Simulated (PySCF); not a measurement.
CH, charge +1, singlet, geometry from GFN2-xTB (a state made from the parent by changing its charge).

PySCF was given this input:
```python
from pyscf import gto, scf, dft, solvent

mol = gto.M(
    atom='''
C    -0.00000000   -0.00000000   -0.17147693
H     0.00000000    0.00000000    1.02886157
''',
    basis='6-31g',
    charge=1,
    verbose=3,
)

mf = dft.RKS(mol)
mf.xc = 'm062x'
mf = mf.PCM()
mf.with_solvent.method = 'IEF-PCM'
mf.with_solvent.eps = 46.826
mf.with_solvent.vdw_scale = 1.4
mf.kernel()
mf.analyze()
```

Problem. Give the number of basis functions at the level M062X/6-31G, IEF-PCM(dimethylsulfoxide) (PySCF).

Solution. 11

Problem. Estimate the nuclear repulsion energy that M062X/6-31G, IEF-PCM(dimethylsulfoxide) returns for this input.

Solution. 2.6451 Eh

Problem. Give the HOMO energy at the level M062X/6-31G, IEF-PCM(dimethylsulfoxide).

Solution. -14.99 eV
